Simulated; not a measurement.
A geometry optimisation was started from the structure below. [ReF6]+ (intended: SMILES [F][Re+]([F])([F])([F])([F])[F]), bond Re1-F6 stretched by 0.5 A.

```xyz
7

Re    -0.0337    -0.0626    -0.0083
F      1.0303    -0.4891    -1.3088
F     -1.0980     0.3676     1.2911
F     -1.1119     0.6914    -1.1379
F     -0.8795    -1.5628    -0.2080
F      1.0511     1.8727     0.2491
F      1.0417    -0.8172     1.1231
```
Charge +1, spin multiplicity 1.

### Question
Does this structure survive relaxation with PBE-D3(BJ)/def2-TZVP with def2 ECPs, restricted as run, and what comes out?

### Answer
After 5 energy evaluations the energy has fallen by 209.8 kJ/mol and the intended bonds are there. The end point (Oh): minimum.

Final geometry:
Distances (Å): Re1–F2 1.814, Re1–F3 1.814, Re1–F4 1.814, Re1–F5 1.814, Re1–F6 1.814, Re1–F7 1.814; angles (°): F2–Re1–F3 180.0, F2–Re1–F4 90.0, F2–Re1–F5 90.0, F2–Re1–F6 90.0, F2–Re1–F7 90.0, F3–Re1–F4 90.0, F3–Re1–F5 90.0, F3–Re1–F6 90.0, F3–Re1–F7 90.0, F4–Re1–F5 90.0, F4–Re1–F6 90.0, F4–Re1–F7 180.0, F5–Re1–F6 180.0, F5–Re1–F7 90.0, F6–Re1–F7 90.0.

Spin–orbit coupling is left out, which matters for heavy atoms. Bonds are judged by distance (1.2 times the sum of covalent radii, 1.32 for bridging hydrogen, 1.5 where pieces are held stiffly; atoms across a flat four-ring of two O, N, S or halogen bridges, and doubly bridged s-block atoms, are not joined).
